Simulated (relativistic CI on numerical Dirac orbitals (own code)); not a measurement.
Method of calculation: Dirac-Coulomb-Breit CI, separate exchange-only KLI orbitals for each configuration, QED by a radiative potential, unscaled Slater integrals (own radial code, finite nucleus).

CI space (outside the closed core 1s2): 2s²2p⁴, 2s2p⁵, 2p⁶, 2s²2p³3s, 2s²2p³3p, 2s²2p³3d, 2p⁵3s, 2p⁵3p, 2s2p⁴3s, 2p⁵3d, 2s2p⁴3p, 2s²2p³4s, 2s2p⁴3d, 2s²2p³4p, 2s²2p³4d, 2s²2p³4f, 2s²2p²3s², 2s²2p²3s3p, 2s²2p³5s, 2s²2p²3s3d, 2s²2p³5p, 2s²2p²3p², 2s²2p³5d, 2s²2p³5f, 2s²2p³5g, 2s²2p²3p3d, 2s2p⁴4s, 2s2p³3s², 2s²2p²3d², 2s2p⁴4p, 2s2p⁴4d, 2s2p⁴4f, 2s2p³3s3p, 2s2p³3s3d, 2s2p³3p², 2s2p³3p3d. Levels of other configurations are missing.

At this charge energies of transitions that change n are usually good to better than 1 %, and those within a shell (Δn = 0) to a few per cent.

Outline of the computed level scheme of Lr XCVI. Lowest level of each configuration: 2s²2p⁴ ³P2 at 0.0 eV; 2s2p⁵ ³P°2 at 7725.3 eV; 2p⁶ ¹S0 at 15655.7 eV; 2s²2p³3s ³P°2 at 16324.8 eV; 2s²2p³3p ³D2 at 16536.7 eV; 2s²2p³3d ³D°2 at 18746.0 eV; 2s2p⁴3s ⁵P3 at 23948.7 eV; 2s2p⁴3p ³D°3 at 24168.5 eV.

Some strong electric-dipole decays among the lowest 45 levels: 2s²2p³3d ³D°3 → 2s²2p⁴ ³P2 (9.2e+15 s⁻¹); 2s²2p³3d ¹P°1 → 2s²2p⁴ ¹S0 (5.7e+15 s⁻¹); 2s²2p³3d ³D°2 → 2s²2p⁴ ³P2 (4.1e+15 s⁻¹); 2s2p⁴3p ³D°3 → 2s²2p⁴ ³P2 (2.4e+15 s⁻¹); 2p⁶ ¹S0 → 2s2p⁵ ¹P°1 (1.4e+15 s⁻¹); 2s2p⁴3s ³P2 → 2s2p⁵ ³P°2 (1.2e+15 s⁻¹); 2s²2p³3s ¹D°2 → 2s²2p⁴ ¹D2 (1.2e+15 s⁻¹); 2s2p⁴3p ⁵P°2 → 2s²2p⁴ ³P2 (1.2e+15 s⁻¹).

LS names give the leading component of a level, which can be under half, so a name can repeat, a term be missing and a line seem to break the LS rules.

Run time: the calculation behind this needed 4.1 s of wall time on one thread (processor not recorded).
